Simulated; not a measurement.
Task: These are the eigenvalues of the occupied orbitals of an atom or ion with whole-number occupations (Ry). Method: Dirac Kohn-Sham, PBEsol, spin-unpolarised, spherical densities, point nucleus; computed with a radial shooting solver on a logarithmic mesh with Libxc functionals.

1s1/2: -8738.703
2s1/2: -1638.436
2p1/2: -1580.064
2p3/2: -1283.120
3s1/2: -414.7723
3p1/2: -388.3227
3p3/2: -319.7072
3d3/2: -278.1518
3d5/2: -264.3196
4s1/2: -106.1034
4p1/2: -94.16930
4p3/2: -76.17567
4d3/2: -57.26904
4d5/2: -53.97292
4f5/2: -29.10416
4f7/2: -28.23715
5s1/2: -23.44682
5p1/2: -18.78078
5p3/2: -14.46231
5d3/2: -7.66062
5d5/2: -7.02134
6s1/2: -3.38255
6p1/2: -2.05483
6p3/2: -1.38572
7s1/2: -0.26266
6d3/2: -0.09728
5f5/2: -0.06445

Which element is it, and in what charge state? The configuration may be excited. Open shells, if any, fill j = l - 1/2 first.

Result: Z = 93, neptunium, charge 0: Np in [Rn] 5f5 6d1 7s1. The list shows which subshells hold electrons but not how many an open one holds; the 1s level, -4369.4 hartree, gives Z - s = 93.5 by -(Z - s)^2/2, which with screening and relativity narrows Z to a few neighbours, and the depths of the outer levels then fix element, charge and occupations together.

The run behind this took 0.76 s (wall time) on one thread (processor not recorded).
